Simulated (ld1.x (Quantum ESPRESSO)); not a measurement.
## Transferability test, ultrasoft potential for Mn

manganese (Mn), ultrasoft, made with ld1.x (Quantum ESPRESSO) 7.5 (PBEsol, scalar-relativistic). Core [Ar], reference 3d4 4s0 4p0 (charge +3). Waves: 4s (bound, empty): rcut 1.30, rcutus 1.55 bohr; 4s channel at 0.05 Ry: rcut 1.30, rcutus 1.55 bohr; 4p (bound, empty): rcut 1.90, rcutus 2.60 bohr; 4p channel at -1.3 Ry: rcut 1.90, rcutus 2.60 bohr; 3d (bound): rcut 1.15, rcutus 1.20 bohr; 3d channel at -2.4 Ry: rcut 1.15, rcutus 1.20 bohr. Local part: all-electron potential smoothed inside 1.20 bohr (lloc = -1). Core correction: a·sin(br)/r model core inside 0.70 bohr. Augmentation charge: built from norm-conserving waves at rcut, not smoothed further.

Energies are relative to the spin-unpolarised reference configuration 3d4 4s0 4p0; without spin polarisation the order of configurations can differ from experiment. Not all tests gave a result: 3 of 7 tests not solved or not reliable. Left out of the table: 3d5 4s2 4p0 (solver errors, printed error -394 eV); 3d5 4s1 4p0 (solver errors, printed error -3.9 eV); 3d5.5 4s1.5 4p0 (solver errors, printed error -399 eV).

Its overlap operator is not positive definite in a basis up to 400 Ry (lowest eigenvalue s -0.01), so the file is unfit for use: the generalised eigenproblem breaks down once the basis is large enough, and its test numbers describe a broken file.

```
valence configuration  charge  ΔE all-electron (eV)  error AE − PS (meV)
          3d5 4s0 4p0      +2               -32.480                 -307
          3d3 4s0 4p0      +4                50.721                 -567
          3d5 4s0 4p1      +1               -43.232                 -239
          3d5 4s0 4p2       0               -48.463                 -207
```

Levels in the configuration 3d5 4s0 4p0:

```csv
level,all-electron (eV),pseudo (eV)
3d,-24.281,-23.794
```

The ghost test of this file was not conclusive.

The calculation behind this took 3.1 s (wall time) on one thread (processor not recorded).
